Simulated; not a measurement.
Results of a calculation; reference values are marked as such.
Species: At III. Configuration: [Hg] 6p3 (the NIST ground configuration).

Code: a radial shooting solver on a logarithmic mesh with Libxc functionals. Model: Dirac Kohn-Sham, HCTH/407, spin-unpolarised, spherical densities, point nucleus; open shells fill j = l - 1/2 first.

Energy parts (eV):
| part | energy |
|---|---|
| total | -624207.54 |
| kinetic | 737160.35 |
| electron-nucleus | -1586917.57 |
| Hartree | 237198.15 |
| exchange-correlation | -11648.47 |

Orbitals (lengths in bohr, moments of r in powers of bohr; r(90%) holds 90 % of the orbital's charge):
orbital,occ.,eigenvalue (eV),r(90%),<r^4>,<1/r>,small-component weight
1s1/2,2,-95755.07,0.0281,2.952e-07,107.4,1.06e-01
2s1/2,2,-17371.14,0.100,0.00004161,26.72,2.47e-02
2p1/2,2,-16707.58,0.0872,0.00002433,26.64,2.48e-02
2p3/2,4,-14107.27,0.0995,0.00004098,20.80,2.15e-02
3s1/2,2,-4254.746,0.244,0.001493,9.780,8.35e-03
3p1/2,2,-3954.292,0.235,0.001285,9.685,8.30e-03
3p3/2,4,-3367.693,0.259,0.001883,8.152,7.36e-03
3d3/2,4,-2879.243,0.233,0.001219,8.056,7.26e-03
3d5/2,6,-2755.709,0.239,0.001364,7.724,7.01e-03
4s1/2,2,-1017.455,0.520,0.03186,4.170,2.93e-03
4p1/2,2,-885.5842,0.527,0.03320,4.060,2.83e-03
4p3/2,4,-738.7880,0.576,0.04759,3.529,2.47e-03
4d3/2,4,-525.1540,0.594,0.05303,3.340,2.27e-03
4d5/2,6,-497.7281,0.610,0.05888,3.223,2.17e-03
4f5/2,6,-218.7552,0.651,0.07774,2.913,1.82e-03
4f7/2,8,-212.2081,0.660,0.08212,2.869,1.78e-03
5s1/2,2,-205.4880,1.12,0.6876,1.775,8.40e-04
5p1/2,2,-158.2687,1.19,0.8878,1.657,7.51e-04
5p3/2,4,-128.2161,1.32,1.317,1.462,6.34e-04
5d3/2,4,-60.9882,1.62,3.004,1.205,4.48e-04
5d5/2,6,-57.0018,1.68,3.434,1.162,4.22e-04
6s1/2,2,-36.8836,2.70,23.09,0.6907,1.64e-04
6p1/2,2,-25.5771,3.17,43.49,0.5898,1.21e-04
6p3/2,1,-21.7862,3.55,67.52,0.5208,9.68e-05

The highest occupied level is 6p3/2 at -21.786 eV. For comparison, the ionisation energy in NIST's Atomic Spectra Database is 26.58 eV (semi-empirical). In exact Kohn-Sham theory the highest level is minus the ionisation energy, but local and semilocal functionals leave it too shallow, through self-interaction and a potential that decays too fast; potentials with the right tail come closer.

Run on one thread of a shared host, so times are rough (Arm Neoverse N1): 0.26 s of CPU time, 0.26 s wall, 15 iterations on 2587 mesh points.

Beside tabulated values, note that spin-unpolarised runs miss the spin-polarisation part of the exchange energy of open shells.
